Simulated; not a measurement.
Gas-phase electronic energies from the program, PBE0-D4/def2-TZVP geometries. CBS: MP2 limit from def2 TZ/QZ plus the TZ coupled-cluster correction, frozen cores. DFT in def2-TZVPP. For Ge outer-core shells are correlated without core-valence functions, which leaves a few kJ/mol of doubt a bond. Scalar relativity is left out up to krypton. Each species was taken in one conformer, which may not be the lowest. Close contacts that the SMILES don't draw, and that count in the energies: Cl···Al 2.59 Å in `[OH][Al]([F])[CH2]Cl`.

Consider the redistribution: `[CH3][GeH]([OH])[Cl]` + `[OH][Al]([F])[CH2]Cl` → `[OH][GeH]([Cl])[CH2]Cl` + `[CH3][Al]([OH])[F]`.

`[CH3][GeH]([OH])[Cl]`:

```xyz
9

C     0.611   -0.045   -1.096
Ge   -0.432    0.432    0.463
O     0.211   -0.296    1.942
Cl   -2.428   -0.348    0.153
H     0.186    0.420   -1.986
H     1.640    0.294   -0.968
H     0.603   -1.128   -1.227
H    -0.548    1.925    0.775
H     0.156   -1.255    1.945
```

`[OH][Al]([F])[CH2]Cl`:

Cartesian coordinates in Å:
```
O 1.314 0.234 -1.452
Al 0.693 0.108 0.109
F 1.689 -0.063 1.411
C -1.216 0.215 0.379
Cl -1.226 -1.626 0.310
H 2.231 0.088 -1.678
H -1.625 0.488 1.348
H -1.860 0.557 -0.426
```

`[OH][GeH]([Cl])[CH2]Cl`:

Cartesian coordinates in Å:
```
O 1.180 -1.412 0.745
Ge 0.014 -0.092 0.807
Cl 0.999 1.660 1.603
C -0.592 0.444 -0.974
Cl -1.546 -0.865 -1.704
H 1.999 -1.179 0.301
H -1.096 -0.545 1.751
H 0.259 0.656 -1.621
H -1.217 1.334 -0.908
```

`[CH3][Al]([OH])[F]`:

```xyz
8

C     0.532   -1.131    0.246
Al   -0.498    0.424   -0.249
O     0.073    1.977    0.088
F    -1.959    0.276   -1.010
H     0.671   -1.174    1.330
H     1.530   -1.092   -0.199
H     0.050   -2.058   -0.072
H    -0.399    2.777   -0.135
```

**Question.** Is it downhill or uphill in electronic energy at CCSD(T)/CBS, and by how much? (Best estimate.)

**Answer.** The calculation gave: Uphill: ΔE = +1.0 kcal/mol.

**Question.** What do these levels give: PBE-D4, ωB97X-V, r2SCAN, CCSD(T)/def2-TZVPP, MP2/CBS(def2), CCSD/CBS(def2)? (An estimate is asked.)

**Answer.** Computed: PBE-D4 0.7, ωB97X-V 1.0, r2SCAN 1.8, CCSD(T)/def2-TZVPP 1.2, MP2/CBS(def2) 0.6, CCSD/CBS(def2) 0.9 kcal/mol.

Largest T1 diagnostic among the species: 0.012.

Wall times of runs on species here (8 to 9 atoms): PBE-D4/def2-TZVPP single point (4 runs), 1.6 to 3.4 s each; PBE0-D4/def2-TZVPP single point (4 runs), 1.8 to 5 s each; wB97X-V/def2-TZVPP single point (4 runs), 4.5 to 12 s each; PBE0-D4/def2-TZVP relaxation (4 runs), 15 to 50 s each; PBE0-D4/def2-TZVP vibrational analysis (3 runs), 60 s to 2.7 min each; CCSD(T)/def2-TZVPP single point (4 runs), 35 s to 5.1 min each. They ran on 2 to 4 threads of Arm Neoverse V1 or Arm Neoverse V2 (where recorded). Some hosts were shared, and the program was a development build.
